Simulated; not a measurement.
All-electron atom: the californium ion Cf10+ in [Hg] 5f6 6p2.

Method: Dirac Kohn-Sham, BLYP, spin-unpolarised, spherical densities, finite nucleus; open shells fill j = l - 1/2 first; Fermi nuclear charge, rms radius 5.84 fm (estimated from 0.836 A^(1/3) + 0.57 fm); computed with a radial shooting solver on a logarithmic mesh with Libxc functionals.

Energy parts (hartree):
total: -33051.5065
kinetic: 41962.6785
electron-nucleus: -86179.6276
Hartree: 11700.2102
exchange-correlation: -534.7676

Orbitals (lengths in bohr, moments of r in powers of bohr; <r^-3> diverges for s and p1/2; r(max) is where P^2 peaks; r(90%) holds 90 % of the orbital's charge):
1s1/2: occ. 2; eigenvalue (hartree) -4971.305; r(max) 0.007213; <1/r> 137.8; r(90%) 0.0231; small-component weight 1.48e-01
2s1/2: occ. 2; eigenvalue (hartree) -956.2086; r(max) 0.04398; <1/r> 35.37; r(90%) 0.0814; small-component weight 3.53e-02
2p1/2: occ. 2; eigenvalue (hartree) -925.6289; r(max) 0.03075; <1/r> 35.41; r(90%) 0.0700; small-component weight 3.55e-02
2p3/2: occ. 4; eigenvalue (hartree) -732.0706; <r^-3> 44580; r(max) 0.04049; <1/r> 24.53; r(90%) 0.0847; small-component weight 2.92e-02
3s1/2: occ. 2; eigenvalue (hartree) -250.4901; r(max) 0.1246; <1/r> 12.77; r(90%) 0.198; small-component weight 1.22e-02
3p1/2: occ. 2; eigenvalue (hartree) -236.2204; r(max) 0.1148; <1/r> 12.70; r(90%) 0.190; small-component weight 1.22e-02
3p3/2: occ. 4; eigenvalue (hartree) -190.8872; <r^-3> 11370; r(max) 0.1340; <1/r> 9.809; r(90%) 0.217; small-component weight 1.03e-02
3d3/2: occ. 4; eigenvalue (hartree) -168.2796; <r^-3> 2037; r(max) 0.1025; <1/r> 9.713; r(90%) 0.193; small-component weight 1.02e-02
3d5/2: occ. 6; eigenvalue (hartree) -159.4348; <r^-3> 1507; r(max) 0.1075; <1/r> 9.172; r(90%) 0.201; small-component weight 9.79e-03
4s1/2: occ. 2; eigenvalue (hartree) -70.34278; r(max) 0.2764; <1/r> 5.483; r(90%) 0.414; small-component weight 4.55e-03
4p1/2: occ. 2; eigenvalue (hartree) -63.72463; r(max) 0.2715; <1/r> 5.379; r(90%) 0.414; small-component weight 4.46e-03
4p3/2: occ. 4; eigenvalue (hartree) -51.52403; <r^-3> 3110; r(max) 0.3080; <1/r> 4.388; r(90%) 0.467; small-component weight 3.74e-03
4d3/2: occ. 4; eigenvalue (hartree) -41.01628; <r^-3> 530.4; r(max) 0.2948; <1/r> 4.215; r(90%) 0.470; small-component weight 3.52e-03
4d5/2: occ. 6; eigenvalue (hartree) -38.82559; <r^-3> 380.8; r(max) 0.3049; <1/r> 4.024; r(90%) 0.486; small-component weight 3.35e-03
4f5/2: occ. 6; eigenvalue (hartree) -24.98508; <r^-3> 97.78; r(max) 0.2554; <1/r> 3.781; r(90%) 0.481; small-component weight 3.01e-03
4f7/2: occ. 8; eigenvalue (hartree) -24.38415; <r^-3> 90.70; r(max) 0.2598; <1/r> 3.709; r(90%) 0.489; small-component weight 2.94e-03
5s1/2: occ. 2; eigenvalue (hartree) -20.41604; r(max) 0.5641; <1/r> 2.487; r(90%) 0.829; small-component weight 1.57e-03
5p1/2: occ. 2; eigenvalue (hartree) -17.70399; r(max) 0.5762; <1/r> 2.379; r(90%) 0.861; small-component weight 1.47e-03
5p3/2: occ. 4; eigenvalue (hartree) -14.56570; <r^-3> 798.6; r(max) 0.6487; <1/r> 2.006; r(90%) 0.971; small-component weight 1.21e-03
5d3/2: occ. 4; eigenvalue (hartree) -10.55399; <r^-3> 117.9; r(max) 0.6877; <1/r> 1.799; r(90%) 1.08; small-component weight 1.01e-03
5d5/2: occ. 6; eigenvalue (hartree) -10.07560; <r^-3> 83.55; r(max) 0.7101; <1/r> 1.727; r(90%) 1.11; small-component weight 9.50e-04
5f5/2: occ. 6; eigenvalue (hartree) -5.57256; <r^-3> 13.97; r(max) 0.8247; <1/r> 1.342; r(90%) 1.45; small-component weight 6.05e-04
5f7/2: occ. 0; eigenvalue (hartree) -5.48952; <r^-3> 12.86; r(max) 0.8380; <1/r> 1.318; r(90%) 1.47; small-component weight 5.88e-04
6s1/2: occ. 2; eigenvalue (hartree) -7.22376; r(max) 1.142; <1/r> 1.137; r(90%) 1.67; small-component weight 4.68e-04
6p1/2: occ. 2; eigenvalue (hartree) -6.28988; r(max) 1.211; <1/r> 1.055; r(90%) 1.79; small-component weight 4.14e-04
6p3/2: occ. 0; eigenvalue (hartree) -5.56204; <r^-3> 187.6; r(max) 1.359; <1/r> 0.9204; r(90%) 2.00; small-component weight 3.44e-04
6d3/2: occ. 0; eigenvalue (hartree) -4.28041; <r^-3> 24.99; r(max) 1.567; <1/r> 0.7844; r(90%) 2.34; small-component weight 2.64e-04
6d5/2: occ. 0; eigenvalue (hartree) -4.17830; <r^-3> 18.07; r(max) 1.612; <1/r> 0.7626; r(90%) 2.39; small-component weight 2.54e-04
7s1/2: occ. 0; eigenvalue (hartree) -3.69941; r(max) 2.180; <1/r> 0.6137; r(90%) 2.99; small-component weight 1.85e-04

The highest occupied level is 5f5/2 at -151.64 eV. Summed over all electrons, <r^2> = 27.54 bohr^2, which gives a Langevin (diamagnetic) susceptibility term of -21.8 x 10^-6 cm^3/mol. The density falls to 0.001 e/bohr^3 at r = 2.55 bohr. For comparison, the ionisation energy in NIST's Atomic Spectra Database is 178 eV (theoretical). In exact Kohn-Sham theory the highest level is minus the ionisation energy, but local and semilocal functionals leave it too shallow, through self-interaction and a potential that decays too fast; potentials with the right tail come closer.

Beside tabulated values, note that spin-unpolarised runs miss the spin-polarisation part of the exchange energy of open shells.

Timing: the calculation behind this took 0.18 s (wall time) on one thread (processor not recorded).
